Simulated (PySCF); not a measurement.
**Structure elucidation problem**

Molecular formula: C5H7ClO2Si. Simulated spectra:

1H NMR (400 MHz, computed): δ 5.14 (t, 2H), 3.94 (s, 3H), 2.10 (t, 2H).

13C{1H} NMR (computed): δ 160.3 (C), 92.2 (C), 80.6 (C), 52.5 (CH3), 10.0 (CH2).

[PySCF: σ from GIAO-PBE0/pcSseg-1; geometry from GFN2-xTB; single conformer; no solvent; equivalent nuclei averaged; no relativistic terms]

Referencing at the same level of theory: 1H (σ = 31.72 ppm) and 13C (σ = 186.93 ppm) against TMS.

Q: Which candidate is it?
A. COC(=O)C#CC[SiH2]Cl
B. O=CO[C@]1([SiH3])C=C(Cl)C1
C. O[C@H]1C=C[SiH2]O/C1=C/Cl
D. O=C1CC=CO[C@@H]1[SiH2]Cl

A: A. 

- Rings plus π bonds: 3 (no ring in the answer).
- 5 carbon signals for 5 carbons: no two carbons are equivalent.
- Carbon types of the structure: 3 × C, 1 × CH2, 1 × CH3, leaving 2 H on heteroatoms.
- δC 160.3: ester carbonyl carbon; it is a carbonyl in resonance with an O or N lone pair, the region of acids, esters and amides.
- δC 92.2, 80.6: alkyne carbon; sp carbons lie upfield of alkene carbons because the cylindrical π system leaves one tensor component strongly shielded.
- δC 52.5: methyl carbon bonded to O; the inductive effect lowers its shielding.
- δC 10.0: propargylic sp3 CH2 bonded to Si; an electropositive neighbour leaves it electron-rich and shielded.
- δH 3.94: hydrogen on a methyl carbon bonded to O; its carbon carries O, which withdraws density.

The others: O[C@H]1C=C[SiH2]O/C1=C/Cl would give 6 signals for carbon-bound and other non-exchanging H, not 3; O=C1CC=CO[C@@H]1[SiH2]Cl would give 7 signals for carbon-bound and other non-exchanging H, not 3; O=CO[C@]1([SiH3])C=C(Cl)C1 would give 5 signals for carbon-bound and other non-exchanging H, not 3.

Shifts are as computed. Against solution values, carbons near 30 ppm lie about +3 ppm off and those near 130 ppm about +5 ppm. Of 1309 compounds with measured shifts, 239 miss one by over three times the rms of a fit or turn the order of signals round; such compounds aren't used in these exercises. Multiplicities follow the n + 1 count of equivalent neighbours, as no J values were calculated; m marks all less simple cases, F and P coupling included.

Cost: 4 timed runs behind this (PBE0/pcSseg-1 NMR shielding; inputs of 16 atoms) took 45 to 69 s of wall time each, on one thread of Arm Neoverse N1 or Arm Neoverse V1. The hosts were shared with other jobs.
